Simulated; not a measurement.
The same path of CH7BClN (11 atoms, charge 0, multiplicity 1) was run twice with different band settings. Lost on the way: B1–H2, N5–H11. Made: H2–H11.

The calculation used RKS PBE-D4/def2-SVP.

Relaxed end points:

```xyz
11
Properties=species:S:1:pos:R:3
B 0.103 0.185 0.075
H 0.250 -0.698 0.914
Cl 1.598 0.351 -1.035
H -0.953 0.136 -0.548
N 0.066 1.579 0.925
H 0.988 1.668 1.383
C -0.225 2.801 0.139
H -1.231 2.699 -0.307
H -0.176 3.712 0.767
H 0.518 2.853 -0.679
H -0.624 1.461 1.683
```

```xyz
11
Properties=species:S:1:pos:R:3
B 0.328 0.566 -0.899
H -0.493 0.553 3.096
Cl 1.531 -0.742 -1.003
H -0.663 0.520 -1.597
N 0.539 1.629 -0.017
H 1.394 1.635 0.548
C -0.328 2.778 0.173
H -1.211 2.685 -0.486
H -0.690 2.851 1.222
H 0.187 3.731 -0.076
H -0.281 0.541 2.357
```

Common settings: movable images 7; climbing image yes; spring 5.0 eV/Å²; start path through a guess of the saddle point; force threshold 0.05 eV/Å; iteration limit 60; end points relaxed.

| run | optimiser | largest step |
| --- | --- | --- |
| 1 | quadratic models (default) | default |
| 2 | fire | 0.5 Å |

Task: What does each run give, and how far can it be trusted?

Result: Run 1: converged after 30 iterations, highest image 1.626 eV above the first end. The profile has 3 maxima (images 1, 3, 5) with wells between them (images 2, 4): this band takes more than one step, which may be the mechanism or a detour left from its start path. Neighbouring images differ by up to 1.6 eV, so the band resolves the path poorly. A vibrational analysis at the climbing image gives one clearly imaginary mode, 1147i cm⁻¹: a first-order saddle point.
Run 2: not converged after 60 iterations, highest image 1.676 eV above the first end. The band didn't meet its force threshold, so its energies are provisional: the largest band force was still 0.44 eV/Å, and over the last iterations the top stayed at 1.68 eV.
The orbitals stay closed-shell, which can raise the energy where a bond breaks towards radicals; this wasn't checked here.

Run times: 5 of the runs behind this (1 unconverged or failed) lasted 15 s to 4.6 min of wall time each (median 29 s), on 2 threads of Intel Xeon 6975P-C (Granite Rapids). For example: PBE-D4/def2-SVP relaxation (2 runs, 11 atoms), 15 to 21 s each; PBE-D4/def2-SVP vibrational analysis, 29 s; PBE-D4/def2-SVP path search (11 atoms), 2.5 min. Launch command: `dft run input.yaml --threads 2 --pin off --max-ram 3072MiB --backend cpu --events-out ev --progress --plain --runs-dir out`. Each time covers all that its run computed. The hosts were shared with other jobs. The program was a development build.
